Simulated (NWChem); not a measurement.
System: AlPH₆O; SMILES of its parts P.[OH][AlH2]

The following NWChem deck was run.

```
start job
memory heap 200 mb stack 900 mb global 1100 mb
geometry units angstroms noautoz
  Al    -0.645778     0.984123    -0.112130
  H     -1.324281     0.962032     1.337307
  H     -1.515879     0.916067    -1.442932
  O      0.924348     1.709550    -0.286781
  H      1.375328     2.001203     0.515516
  P      0.041924    -1.572441    -0.179038
  H      0.904132    -2.112168     0.803960
  H      0.755418    -2.016841    -1.315053
  H     -0.939947    -2.590157    -0.153394
end
basis spherical
  Al library pcseg-2
  H library pcseg-2
  O library pcseg-2
  P library pcseg-2
end
dft
  xc pbe0
  iterations 150
  semidirect filesize 400000000
  mulliken
end
task dft gradient
```

Output (shortened):

```
             Northwest Computational Chemistry Package (NWChem) 7.3.0
             --------------------------------------------------------

 C1  symmetry detected

                             Geometry "geometry" -> ""
                             -------------------------

 Output coordinates in angstroms (scale by  1.889725989 to convert to a.u.)

  No.       Tag          Charge          X              Y              Z
 ---- ---------------- ---------- -------------- -------------- --------------
    1 Al                  13.0000    -0.65750007     0.95904434    -0.00344182
    2 H                    1.0000    -1.43699770     0.91641441     1.39380121
    3 H                    1.0000    -1.42664104     0.85325100    -1.39267588
    4 O                    8.0000     0.89272875     1.74290196    -0.06978013
    5 H                    1.0000     1.27366338     2.05433137     0.76089756
    6 P                   15.0000     0.12885377    -1.56980439    -0.00483988
    7 H                    1.0000     0.93794565    -2.07289800     1.04075090
    8 H                    1.0000     0.93826344    -1.99087569    -1.08402942
    9 H                    1.0000    -0.81336929    -2.62394921    -0.04316149

 Effective nuclear repulsion energy (a.u.)     143.2718092117

                                 NWChem DFT Module
                                 -----------------

 Summary of "ao basis" -> "ao basis" (spherical)
 ------------------------------------------------------------------------------
       Tag                 Description            Shells   Functions and Types
 ---------------- ------------------------------  ------  ---------------------
 Al                         pcseg-2                 12       34   5s4p2d1f
 H                          pcseg-2                  6       14   3s2p1d
 O                          pcseg-2                 10       30   4s3p2d1f
 P                          pcseg-2                 12       34   5s4p2d1f

            General Information
            -------------------
          SCF calculation type: DFT
          Wavefunction type:  closed shell.
          No. of atoms     :     9
          No. of electrons :    42
           Alpha electrons :    21
            Beta electrons :    21
          Charge           :     0
          Spin multiplicity:     1
          Use of symmetry is: off; symmetry adaption is: off
          Maximum number of iterations: 150
          AO basis - number of functions:   182
                     number of shells:    70
          Convergence on energy requested:  1.00D-06
          Convergence on density requested:  1.00D-05
          Convergence on gradient requested:  5.00D-04

              XC Information
              --------------
                         PBE0 Method XC Functional
                     Hartree-Fock (Exact) Exchange  0.250
          PerdewBurkeErnzerhof Exchange Functional  0.750
            Perdew 1991 LDA Correlation Functional  1.000 local
           PerdewBurkeErnz. Correlation Functional  1.000 non-local

             Grid Information
             ----------------
          Grid used for XC integration:  medium
          Radial quadrature: Mura-Knowles
          Angular quadrature: Lebedev.
          Tag              B.-S. Rad. Rad. Pts. Rad. Cut. Ang. Pts.
          ---              ---------- --------- --------- ---------
          Al                  1.25       88          12.0       590
          H                   0.35       45          14.0       434
          O                   0.60       49          13.0       434
          P                   1.00       88          12.0       590
          Grid pruning is: on
          Number of quadrature shells:   495
          Spatial weights used:  Erf1

      Superposition of Atomic Density Guess
      -------------------------------------

 Sum of atomic energies:        -660.30161121

      Non-variational initial energy
      ------------------------------

 Total energy =    -660.950834
 1-e energy   =   -1199.194228
 2-e energy   =     394.971585
 HOMO         =      -0.336777
 LUMO         =       0.005575

------------------------------------------------------------
EAF file 0: "./job.aoints.0" size=357564416 bytes
------------------------------------------------------------
               write      read    awrite     aread      wait
               -----      ----    ------     -----      ----
     calls:      682         0         0         0         0
   data(b): 3.58e+08  0.00e+00  0.00e+00  0.00e+00
   time(s): 0.00e+00  0.00e+00  0.00e+00  0.00e+00  0.00e+00
rate(mb/s): 0.00e+00  0.00e+00
------------------------------------------------------------

     ---------------------------------------------
      Total Density - Mulliken Population Analysis
     ---------------------------------------------

    Atom       Charge   Shell Charges
 -----------   ------   -------------------------------------------------------
    1 Al  13    12.14   2.00  0.52  1.48  0.66  0.40  5.90  0.32  0.66  0.06  0.01  0.12  0.01
    2 H    1     1.27   0.38  0.66  0.22  0.00  0.01  0.00
    3 H    1     1.28   0.38  0.66  0.22  0.00  0.01  0.00
    4 O    8     8.97   2.00  0.64  0.87  0.25  2.20  2.32  0.68  0.00  0.00  0.00
    5 H    1     0.65   0.32  0.23  0.02  0.02  0.06  0.01
    6 P   15    14.89   2.01  0.43  1.55  0.89  0.66  5.92  0.65  1.98  0.73  0.00  0.06  0.00
    7 H    1     0.94   0.34  0.48  0.09  0.00  0.02  0.00
    8 H    1     0.94   0.34  0.48  0.09  0.00  0.02  0.00
    9 H    1     0.93   0.34  0.48  0.09  0.00  0.02  0.00

   convergence    iter        energy       DeltaE   RMS-Dens  Diis-err
 ---------------- ----- ----------------- --------- --------- ---------
 d= 0,ls=0.0,diis     1   -662.2862009369 -8.06D+02  6.68D-03  1.00D+00
 d= 0,ls=0.0,diis     2   -662.1733019780  1.13D-01  4.72D-03  2.05D+00
 d= 0,ls=0.0,diis     3   -662.3722296632 -1.99D-01  6.37D-04  6.74D-02
 d= 0,ls=0.0,diis     4   -662.3781296399 -5.90D-03  2.04D-04  1.66D-03
 d= 0,ls=0.0,diis     5   -662.3783572032 -2.28D-04  3.98D-05  8.98D-05
  Resetting Diis
 d= 0,ls=0.0,diis     6   -662.3783671740 -9.97D-06  7.82D-06  2.14D-06
 d= 0,ls=0.0,diis     7   -662.3783674114 -2.37D-07  3.76D-06  2.05D-07

         Total DFT energy =     -662.378367411435
      One electron energy =    -1202.508033750375
           Coulomb energy =      449.283259621412
    Exchange-Corr. energy =      -52.425402494209
 Nuclear repulsion energy =      143.271809211737

 Numeric. integr. density =       42.000020446150

                       DFT Final Molecular Orbital Analysis
                       ------------------------------------

 Vector   19  Occ=2.000000D+00  E=-3.230409D-01
              MO Center=  1.2D-01,  1.4D+00, -3.2D-01, r^2= 2.6D+00
   Bfn.  Coefficient  Atom+Function         Bfn.  Coefficient  Atom+Function
  ----- ------------  ---------------      ----- ------------  ---------------
    68      0.310578  4 O  py                71      0.268882  4 O  py
    69     -0.186377  4 O  pz                50      0.179457  3 H  s
    74      0.171139  4 O  py                72     -0.162811  4 O  pz
    49      0.137582  3 H  s                 12     -0.132706  1 Al px
     6      0.106543  1 Al px                75     -0.095172  4 O  pz

 Vector   20  Occ=2.000000D+00  E=-2.949911D-01
              MO Center=  1.8D-01,  7.8D-01,  2.1D-02, r^2= 3.9D+00
   Bfn.  Coefficient  Atom+Function         Bfn.  Coefficient  Atom+Function
  ----- ------------  ---------------      ----- ------------  ---------------
    68      0.273315  4 O  py               119      0.239952  6 P  py
    71      0.235953  4 O  py                67     -0.229148  4 O  px
   111      0.214787  6 P  s                 70     -0.199994  4 O  px
    74      0.173501  4 O  py               110      0.170498  6 P  s
    36     -0.134911  2 H  s                 73     -0.134681  4 O  px

 Vector   21  Occ=2.000000D+00  E=-2.833246D-01
              MO Center= -1.0D+00,  9.5D-01,  6.2D-02, r^2= 3.1D+00
   Bfn.  Coefficient  Atom+Function         Bfn.  Coefficient  Atom+Function
  ----- ------------  ---------------      ----- ------------  ---------------
    36      0.261226  2 H  s                 50     -0.240077  3 H  s
    14      0.207315  1 Al pz                35      0.193516  2 H  s
    37      0.183615  2 H  s                 49     -0.181624  3 H  s
    51     -0.165878  3 H  s                  8     -0.138221  1 Al pz
    69     -0.134607  4 O  pz                72     -0.112565  4 O  pz

[...]

                         DFT ENERGY GRADIENTS

    atom               coordinates                        gradient
                 x          y          z           x          y          z
   1 Al     -1.242495   1.812331  -0.006504   -0.005741  -0.000959   0.001224
   2 H      -2.715532   1.731772   2.633902   -0.001008  -0.000252   0.001393
   3 H      -2.695961   1.612411  -2.631776   -0.000321  -0.000039  -0.001108
   4 O       1.687013   3.293607  -0.131865    0.003633   0.000893  -0.011740
   5 H       2.406875   3.882123   1.437888    0.003234   0.002987   0.010189
   6 P       0.243498  -2.966500  -0.009146   -0.001176   0.000016  -0.000033
   7 H       1.772460  -3.917209   1.966734    0.001103  -0.000683   0.000903
   8 H       1.773061  -3.762210  -2.048519    0.001009  -0.000495  -0.000816
   9 H      -1.537045  -4.958545  -0.081563   -0.000733  -0.001469  -0.000012
```

Level: PBE0/pcseg-2. Geometry: optimised at B3LYP/6-31G* (spherical d).
